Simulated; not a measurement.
Q: The protactinium ion Pa3+ is in [Rn] 5f(5/2: 2, 7/2: 0). All-electron calculation, Dirac Kohn-Sham, relativistic LDA (MacDonald-Vosko exchange, VWN5 correlation), spin-unpolarised, spherical densities, finite nucleus; Fermi nuclear charge, rms radius of each element as measured or else 0.836 A^(1/3) + 0.57 fm. Program: a radial shooting solver on a logarithmic mesh with Libxc functionals. Sub-shells are occupied by j as written (lower j first in brackets). One electron is removed from 5f5/2, 6s1/2, 6p3/2, 6p1/2 in turn, with full relaxation. Which removal costs least, and what does each cost?

A: 5f5/2 31.577 eV; 6p3/2 47.743 eV; 6p1/2 56.682 eV; 6s1/2 74.048 eV. The 5f5/2 electron leaves first.

Time and hardware: 5 timed runs behind this needed 0.25 s of wall time each, on one thread (processor not recorded).
